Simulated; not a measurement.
Calculated with an electronic-structure code (gas phase, PBE0-D4/def2-TZVP geometries, no zero-point term in ΔE). CCSD(T)/CBS adds triple-zeta CCSD(T) − MP2 to the extrapolated MP2 energy (def2 sets, frozen cores). This one scheme is used for every species. One conformer a species, not always the lowest.

Consider the formal exchange of groups at a C–B bond: `CBCCO` + `C[SiH3]` → `OCCC[SiH3]` + `BC`.

| level | ΔE (kJ/mol) |
| --- | --- |
| HF/CBS(def2) | 55.0 |
| CCSD/CBS(def2) | 55.5 |

Question: What does CCSD(T)/CBS give? (An estimate is asked.)

Answer: The calculation gave: +55.4 kJ/mol. The listed levels differ from it by -0.4, 0.1 kJ/mol.

Largest T1 diagnostic among the species: 0.010.

The D4 term adds −5.5 kJ/mol with B3LYP and −3.0 kJ/mol with PBE0; it sums over pairs of atoms, weighted by their polarisabilities, and B3LYP, whose exchange is more repulsive, gets the larger term.

B3LYP here is the variant with VWN-RPA as its local correlation; programs differ in this.

CCSD(T)/CBS has its own doubt, a few kJ/mol and more with outer-core shells, so smaller differences from it don't rank the levels.

Wall times of runs on species here (7 to 15 atoms): PBE0-D4/def2-TZVP relaxation (4 runs), 2.9 to 70 s each; PBE0-D4/def2-TZVP vibrational analysis (3 runs), 18 s to 3.1 min each. They ran on 2 to 4 threads of Arm Neoverse V2 or virtual AMD Turin (where recorded). Some hosts were shared with other jobs. The program was a development build.
